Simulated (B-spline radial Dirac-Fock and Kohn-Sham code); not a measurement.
## Pa⁺: L3-M23M23 lines in intermediate coupling

System: the Pa⁺ ion, configuration 1s2 2s2 2p6 3s2 3p6 3d10 4s2 4p6 4d10 4f14 5s2 5p6 5d10 5f2 6s2 6p6 7s2.

Calculated with a radial atomic solver, using Dirac-Fock energy differences between relaxed states, corrected for Breit and QED terms. The two-hole levels come from diagonalising the Coulomb interaction among the jj configurations; intensities are independent-particle Coulomb rates. Kinetic energies are from the vacuum level. The model has no electron correlation. Open outer shells are spectators and are not coupled to the holes.

| kinetic energy (eV) | J | leading jj holes (weight) | leading LS term (weight) | intensity (%) |
| --- | --- | --- | --- | --- |
| 6592.4 | 0 | M2M2 (1.00) | ³P0 (0.65) | 0.0 |
| 7434.6 | 2 | M2M3 (1.00) | ¹D2 (0.68) | 32.7 |
| 7446.9 | 1 | M2M3 (1.00) | ³P1 (1.00) | 14.4 |
| 8252.6 | 0 | M3M3 (1.00) | ¹S0 (0.65) | 12.5 |
| 8276.9 | 2 | M3M3 (1.00) | ³P2 (0.68) | 40.4 |

The strongest line, by its leading LS label ³P2, lies at 8276.9 eV. The mean weight of the leading component is 1.00 in jj and 0.73 in LS coupling, so jj labels describe these levels better.
